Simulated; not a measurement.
## Nudged elastic band run: C4H5I

Input:

```yaml
crystal:
  periodic: [false, false, false]
  atoms:
    - { symbol: C, position_ang: [-1.556833, 1.404499, -0.4352] }
    - { symbol: C, position_ang: [-0.500701, 0.630419, -0.370386] }
    - { symbol: C, position_ang: [0.544055, -0.150863, -0.287944] }
    - { symbol: C, position_ang: [0.845171, -1.159225, 0.756278] }
    - { symbol: I, position_ang: [2.008742, 0.01433, -1.820942] }
    - { symbol: H, position_ang: [-1.569826, 2.405487, 0.037414] }
    - { symbol: H, position_ang: [-2.472819, 1.087757, -0.970125] }
    - { symbol: H, position_ang: [0.942443, -2.174543, 0.312814] }
    - { symbol: H, position_ang: [1.807526, -0.931382, 1.265069] }
    - { symbol: H, position_ang: [0.035341, -1.177779, 1.515922] }
basis:
  gaussian: { orbitals: def2-SVP }
hamiltonian:
  xc: lda
neb:
  order_check: false
  images: 5
  f_tol: 0.05
  max_iterations: 60
  final_atoms:
    - { symbol: C, position_ang: [-1.39235854, 0.84549669, -0.07805048] }
    - { symbol: C, position_ang: [-0.06253959, 0.9305685, 0.07777539] }
    - { symbol: C, position_ang: [0.83656964, -0.19779604, -0.09811228] }
    - { symbol: C, position_ang: [0.59312935, -1.46702351, 0.25278714] }
    - { symbol: I, position_ang: [2.66828549, 0.30245671, -1.02632721] }
    - { symbol: H, position_ang: [-2.04385415, 1.71718292, 0.10160346] }
    - { symbol: H, position_ang: [-1.86890217, -0.09714147, -0.40225001] }
    - { symbol: H, position_ang: [-0.34798892, -1.69775721, 0.78526279] }
    - { symbol: H, position_ang: [1.29917802, -2.28804023, 0.0495479] }
    - { symbol: H, position_ang: [0.40157986, 1.90075362, 0.3406633] }
  initial_path:
    images:
      - { positions_ang: [[-1.556833, 1.404499, -0.4352], [-0.500701, 0.630419, -0.370386], [0.544055, -0.150863, -0.287944], [0.845171, -1.159225, 0.756278], [2.008742, 0.01433, -1.820942], [-1.569826, 2.405487, 0.037414], [-2.472819, 1.087757, -0.970125], [0.942443, -2.174543, 0.312814], [1.807526, -0.931382, 1.265069], [0.035341, -1.177779, 1.515922]] }
      - { positions_ang: [[-1.53777492, 1.35079777, -0.39806521], [-0.49818038, 0.59894761, -0.33699196], [0.54205256, -0.17133712, -0.26370948], [0.82895075, -1.23289237, 0.74075701], [2.05196108, 0.09857483, -1.70117773], [-1.53813744, 2.38108159, -0.19933286], [-2.48022218, 1.02529065, -0.66617328], [0.93975267, -2.21293942, 0.2523084], [1.726861, -1.03128685, 1.32316258], [0.04783585, -0.85753668, 1.25212253]] }
      - { positions_ang: [[-1.51871684, 1.29709654, -0.36093043], [-0.49565975, 0.56747622, -0.30359792], [0.54005012, -0.19181125, -0.23947495], [0.81273051, -1.30655974, 0.72523602], [2.09518017, 0.18281966, -1.58141345], [-1.50644888, 2.35667618, -0.43607972], [-2.48762535, 0.96282429, -0.36222157], [0.93706233, -2.25133583, 0.19180279], [1.646196, -1.13119171, 1.38125616], [0.0603307, -0.53729436, 0.98832307]] }
      - { positions_ang: [[-1.49965876, 1.2433953, -0.32379564], [-0.49313913, 0.53600483, -0.27020388], [0.53804769, -0.21228537, -0.21524043], [0.79651026, -1.38022711, 0.70971504], [2.13839925, 0.26706449, -1.46164918], [-1.47476032, 2.33227077, -0.67282658], [-2.49502853, 0.90035794, -0.05826985], [0.934372, -2.28973225, 0.13129719], [1.56553099, -1.23109656, 1.43934974], [0.07282554, -0.21705203, 0.7245236]] }
      - { positions_ang: [[-1.46389202, 1.11076243, -0.24188059], [-0.34960595, 0.66752606, -0.15421079], [0.63755501, -0.20745559, -0.17619771], [0.72871662, -1.40915924, 0.55740574], [2.315028, 0.2788619, -1.31654185], [-1.66445826, 2.12724148, -0.41468324], [-2.28631974, 0.56785814, -0.1729299], [0.50691836, -2.09240724, 0.34928572], [1.47674667, -1.58341111, 0.97608246], [0.18241032, 0.48888318, 0.59657017]] }
      - { positions_ang: [[-1.42812528, 0.97812956, -0.15996554], [-0.20607277, 0.79904728, -0.0382177], [0.73706232, -0.20262581, -0.137155], [0.66092299, -1.43809138, 0.40509644], [2.49165674, 0.2906593, -1.17143453], [-1.85415621, 1.9222122, -0.15653989], [-2.07761096, 0.23535833, -0.28758996], [0.07946472, -1.89508222, 0.56727426], [1.38796234, -1.93572567, 0.51281518], [0.29199509, 1.1948184, 0.46861674]] }
      - { positions_ang: [[-1.39235854, 0.84549669, -0.07805048], [-0.06253959, 0.9305685, 0.07777539], [0.83656964, -0.19779604, -0.09811228], [0.59312935, -1.46702351, 0.25278714], [2.66828549, 0.30245671, -1.02632721], [-2.04385415, 1.71718292, 0.10160346], [-1.86890217, -0.09714147, -0.40225001], [-0.34798892, -1.69775721, 0.78526279], [1.29917802, -2.28804023, 0.0495479], [0.40157986, 1.90075362, 0.3406633]] }
```

Run as:

```bash
$ dft run input.yaml --threads 2 --pin off --max-ram 3072MiB --backend cpu --events-out ev --progress --plain --runs-dir out
```

Output, in part (warnings, iteration lines):

```
NEB end point (image 0): max|allowed force component| = 9.829e-3 eV/Å (the criterion of neb.relax_end_points is 1.000e-2)
NEB end point (image 6): max|allowed force component| = 9.922e-3 eV/Å (the criterion of neb.relax_end_points is 1.000e-2)
NEB iter   1: max|band force component| = 3.526e1 eV/Å  barrier→ = 14.0117 eV  barrier← = 14.2493 eV  Δτ_max = 0.2000 Å  (270 SCF iters)
NEB iter   2: max|band force component| = 5.511e0 eV/Å  barrier→ = 5.6661 eV  barrier← = 5.9037 eV  Δτ_max = 0.2000 Å  (184 SCF iters)
NEB iter   3: max|band force component| = 2.656e0 eV/Å  barrier→ = 4.1510 eV  barrier← = 4.3886 eV  Δτ_max = 0.1967 Å  (174 SCF iters)
NEB iter   4: max|band force component| = 2.030e0 eV/Å  barrier→ = 3.7220 eV  barrier← = 3.9596 eV  Δτ_max = 0.1976 Å  (161 SCF iters)
NEB iter   5: max|band force component| = 1.761e0 eV/Å  barrier→ = 3.5527 eV  barrier← = 3.7903 eV  Δτ_max = 0.1766 Å  (160 SCF iters)
NEB iter   6: max|band force component| = 2.352e0 eV/Å  barrier→ = 3.7887 eV  barrier← = 4.0263 eV  Δτ_max = 0.0921 Å  (160 SCF iters)
NEB iter   7: max|band force component| = 1.877e0 eV/Å  barrier→ = 3.8216 eV  barrier← = 4.0591 eV  Δτ_max = 0.0920 Å  (153 SCF iters)
NEB iter   8: max|band force component| = 1.645e0 eV/Å  barrier→ = 3.8281 eV  barrier← = 4.0657 eV  Δτ_max = 0.0905 Å  (152 SCF iters)
NEB iter   9: max|band force component| = 1.592e0 eV/Å  barrier→ = 3.7433 eV  barrier← = 3.9809 eV  Δτ_max = 0.0909 Å  (152 SCF iters)
NEB iter  10: max|band force component| = 1.242e0 eV/Å  barrier→ = 3.5769 eV  barrier← = 3.8145 eV  Δτ_max = 0.1761 Å  (152 SCF iters)
NEB iter  11: max|band force component| = 1.164e0 eV/Å  barrier→ = 3.3415 eV  barrier← = 3.5791 eV  Δτ_max = 0.1848 Å  (161 SCF iters)
NEB iter  12: max|band force component| = 1.421e0 eV/Å  barrier→ = 3.2071 eV  barrier← = 3.4447 eV  Δτ_max = 0.0920 Å  (155 SCF iters)
NEB iter  13: max|band force component| = 6.598e-1 eV/Å  barrier→ = 3.1267 eV  barrier← = 3.3643 eV  Δτ_max = 0.0909 Å  (160 SCF iters)
NEB iter  14: max|band force component| = 5.979e-1 eV/Å  barrier→ = 3.0495 eV  barrier← = 3.2870 eV  Δτ_max = 0.1830 Å  (154 SCF iters)
NEB iter  15: max|band force component| = 1.312e0 eV/Å  barrier→ = 2.7906 eV  barrier← = 3.0282 eV  Δτ_max = 0.0932 Å  (167 SCF iters)
NEB iter  16: max|band force component| = 9.267e-1 eV/Å  barrier→ = 2.5914 eV  barrier← = 2.8290 eV  Δτ_max = 0.1826 Å  (154 SCF iters)
NEB iter  17: max|band force component| = 8.644e-1 eV/Å  barrier→ = 2.3319 eV  barrier← = 2.5695 eV  Δτ_max = 0.1840 Å  (163 SCF iters)
NEB iter  18: max|band force component| = 1.368e0 eV/Å  barrier→ = 2.2270 eV  barrier← = 2.4645 eV  Δτ_max = 0.0915 Å  (169 SCF iters)
NEB iter  19: max|band force component| = 1.163e0 eV/Å  barrier→ = 2.3917 eV  barrier← = 2.6293 eV  Δτ_max = 0.0907 Å  (160 SCF iters)
NEB iter  20: max|band force component| = 1.091e0 eV/Å  barrier→ = 2.4513 eV  barrier← = 2.6889 eV  Δτ_max = 0.0890 Å  (158 SCF iters)
NEB iter  21: max|band force component| = 8.725e-1 eV/Å  barrier→ = 2.5569 eV  barrier← = 2.7945 eV  Δτ_max = 0.0919 Å  (159 SCF iters)
NEB iter  22: max|band force component| = 7.045e-1 eV/Å  barrier→ = 2.6382 eV  barrier← = 2.8758 eV  Δτ_max = 0.0909 Å  (158 SCF iters)
NEB iter  23: max|band force component| = 7.633e-1 eV/Å  barrier→ = 2.7543 eV  barrier← = 2.9919 eV  Δτ_max = 0.0904 Å  (161 SCF iters)
NEB iter  24: max|band force component| = 8.114e-1 eV/Å  barrier→ = 2.8535 eV  barrier← = 3.0911 eV  Δτ_max = 0.0919 Å  (163 SCF iters)
NEB iter  25: max|band force component| = 1.017e0 eV/Å  barrier→ = 2.8552 eV  barrier← = 3.0928 eV  Δτ_max = 0.0923 Å  (165 SCF iters)
NEB iter  26: max|band force component| = 1.084e0 eV/Å  barrier→ = 2.7505 eV  barrier← = 2.9880 eV  Δτ_max = 0.0917 Å  (171 SCF iters)
NEB iter  27: max|band force component| = 1.061e0 eV/Å  barrier→ = 2.5864 eV  barrier← = 2.8240 eV  Δτ_max = 0.0912 Å  (162 SCF iters)
NEB iter  28: max|band force component| = 1.237e0 eV/Å  barrier→ = 2.3583 eV  barrier← = 2.5959 eV  Δτ_max = 0.0905 Å  (163 SCF iters)
NEB iter  29: max|band force component| = 1.273e0 eV/Å  barrier→ = 2.0786 eV  barrier← = 2.3161 eV  Δτ_max = 0.0898 Å  (161 SCF iters)
NEB iter  30: max|band force component| = 1.046e0 eV/Å  barrier→ = 1.8764 eV  barrier← = 2.1140 eV  Δτ_max = 0.0909 Å  (161 SCF iters)
NEB iter  31: max|band force component| = 8.125e-1 eV/Å  barrier→ = 1.7205 eV  barrier← = 1.9581 eV  Δτ_max = 0.0900 Å  (152 SCF iters)
NEB iter  32: max|band force component| = 6.061e-1 eV/Å  barrier→ = 1.6471 eV  barrier← = 1.8846 eV  Δτ_max = 0.0907 Å  (155 SCF iters)
NEB iter  33: max|band force component| = 1.350e0 eV/Å  barrier→ = 1.7004 eV  barrier← = 1.9379 eV  Δτ_max = 0.0458 Å  (155 SCF iters)
NEB iter  34: max|band force component| = 4.848e-1 eV/Å  barrier→ = 1.6113 eV  barrier← = 1.8489 eV  CI = image 3  Δτ_max = 0.0914 Å  (156 SCF iters)
NEB iter  35: max|band force component| = 7.849e-1 eV/Å  barrier→ = 1.7006 eV  barrier← = 1.9382 eV  CI = image 3  Δτ_max = 0.0456 Å  (157 SCF iters)
NEB iter  36: max|band force component| = 7.460e-1 eV/Å  barrier→ = 1.6805 eV  barrier← = 1.9181 eV  CI = image 3  Δτ_max = 0.0452 Å  (155 SCF iters)
NEB iter  37: max|band force component| = 6.842e-1 eV/Å  barrier→ = 1.7029 eV  barrier← = 1.9405 eV  CI = image 3  Δτ_max = 0.0452 Å  (153 SCF iters)
NEB iter  38: max|band force component| = 7.028e-1 eV/Å  barrier→ = 1.7252 eV  barrier← = 1.9628 eV  CI = image 3  Δτ_max = 0.0453 Å  (155 SCF iters)
NEB iter  39: max|band force component| = 7.295e-1 eV/Å  barrier→ = 1.7546 eV  barrier← = 1.9922 eV  CI = image 3  Δτ_max = 0.0458 Å  (155 SCF iters)
NEB iter  40: max|band force component| = 7.497e-1 eV/Å  barrier→ = 1.7900 eV  barrier← = 2.0275 eV  CI = image 3  Δτ_max = 0.0460 Å  (154 SCF iters)
NEB iter  41: max|band force component| = 7.781e-1 eV/Å  barrier→ = 1.8351 eV  barrier← = 2.0727 eV  CI = image 3  Δτ_max = 0.0227 Å  (154 SCF iters)
NEB iter  42: max|band force component| = 7.858e-1 eV/Å  barrier→ = 1.8545 eV  barrier← = 2.0920 eV  CI = image 3  Δτ_max = 0.0228 Å  (157 SCF iters)
NEB iter  43: max|band force component| = 7.819e-1 eV/Å  barrier→ = 1.8525 eV  barrier← = 2.0901 eV  CI = image 3  Δτ_max = 0.0456 Å  (157 SCF iters)
NEB iter  44: max|band force component| = 7.590e-1 eV/Å  barrier→ = 1.8287 eV  barrier← = 2.0663 eV  CI = image 3  Δτ_max = 0.0228 Å  (154 SCF iters)
NEB iter  45: max|band force component| = 7.371e-1 eV/Å  barrier→ = 1.8083 eV  barrier← = 2.0459 eV  CI = image 3  Δτ_max = 0.0454 Å  (156 SCF iters)
NEB iter  46: max|band force component| = 6.669e-1 eV/Å  barrier→ = 1.7745 eV  barrier← = 2.0121 eV  CI = image 3  Δτ_max = 0.0928 Å  (156 SCF iters)
NEB iter  47: max|band force component| = 8.307e-1 eV/Å  barrier→ = 1.7389 eV  barrier← = 1.9764 eV  CI = image 3  Δτ_max = 0.0456 Å  (162 SCF iters)
NEB iter  48: max|band force component| = 5.973e-1 eV/Å  barrier→ = 1.7401 eV  barrier← = 1.9776 eV  CI = image 3  Δτ_max = 0.0912 Å  (157 SCF iters)
NEB iter  49: max|band force component| = 6.526e-1 eV/Å  barrier→ = 1.7749 eV  barrier← = 2.0124 eV  CI = image 3  Δτ_max = 0.0455 Å  (164 SCF iters)
NEB iter  50: max|band force component| = 7.270e-1 eV/Å  barrier→ = 1.7827 eV  barrier← = 2.0203 eV  CI = image 3  Δτ_max = 0.0457 Å  (158 SCF iters)
NEB iter  51: max|band force component| = 7.775e-1 eV/Å  barrier→ = 1.7847 eV  barrier← = 2.0223 eV  CI = image 3  Δτ_max = 0.0228 Å  (159 SCF iters)
NEB iter  52: max|band force component| = 7.988e-1 eV/Å  barrier→ = 1.7773 eV  barrier← = 2.0148 eV  CI = image 3  Δτ_max = 0.0455 Å  (160 SCF iters)
NEB iter  53: max|band force component| = 8.290e-1 eV/Å  barrier→ = 1.7628 eV  barrier← = 2.0004 eV  CI = image 3  Δτ_max = 0.0909 Å  (159 SCF iters)
NEB iter  54: max|band force component| = 1.266e0 eV/Å  barrier→ = 1.7338 eV  barrier← = 1.9714 eV  CI = image 3  Δτ_max = 0.0457 Å  (162 SCF iters)
NEB iter  55: max|band force component| = 8.874e-1 eV/Å  barrier→ = 1.7222 eV  barrier← = 1.9598 eV  CI = image 3  Δτ_max = 0.0908 Å  (156 SCF iters)
NEB iter  56: max|band force component| = 9.360e-1 eV/Å  barrier→ = 1.6924 eV  barrier← = 1.9300 eV  CI = image 3  Δτ_max = 0.1814 Å  (153 SCF iters)
NEB iter  57: max|band force component| = 1.019e0 eV/Å  barrier→ = 1.6878 eV  barrier← = 1.9253 eV  CI = image 2  Δτ_max = 0.1984 Å  (159 SCF iters)
NEB iter  58: max|band force component| = 1.587e0 eV/Å  barrier→ = 2.0683 eV  barrier← = 2.3058 eV  CI = image 2  Δτ_max = 0.1017 Å  (159 SCF iters)
NEB iter  59: max|band force component| = 1.455e0 eV/Å  barrier→ = 2.3855 eV  barrier← = 2.6231 eV  CI = image 2  Δτ_max = 0.1014 Å  (161 SCF iters)
NEB iter  60: max|band force component| = 1.530e0 eV/Å  barrier→ = 2.5277 eV  barrier← = 2.7653 eV  CI = image 2  Δτ_max = 0.1003 Å  (164 SCF iters)
Error: NEB band did not converge after 60 iterations: max|band force component| = 1.53e0 eV/Å (threshold 5.0e-2); raise `neb.max_iterations` in a new run, which can start from the last band evaluated (`neb.initial_path`, with `crystal.atoms` and `neb.final_atoms` set to its first and last images), …
```

The run ended unconverged. The band didn't meet its force threshold, so its energies are provisional: the largest band force was still 1.53 eV/Å, and over the last iterations the top moved between 2.07 and 2.53 eV. Neighbouring images lie up to 2.5 Å apart, so the band is torn or far too coarse. The orbitals stay closed-shell, which can raise the energy where a bond breaks towards radicals; this wasn't checked here.

Final band (atoms are numbered from 1 in the order of the input):

```
image  path coordinate (Å)  energy (kJ/mol)  C4–H10 (Å)  C2–H10 (Å)
    0                 0.00              0.0        1.11        2.67
    1                 2.52              4.7        1.11        3.06
    2                 5.05            243.9        1.21        3.21
    3                 7.27            141.5        1.84        3.15
    4                 9.60            134.6        2.51        2.19
    5                11.93             89.5        3.29        1.10
    6                14.26            -22.9        3.37        1.11
```

Run time: 4.1 min on 2 threads of AMD EPYC 9R14 (Zen 4) (shared host), peak memory 0.16 GiB.
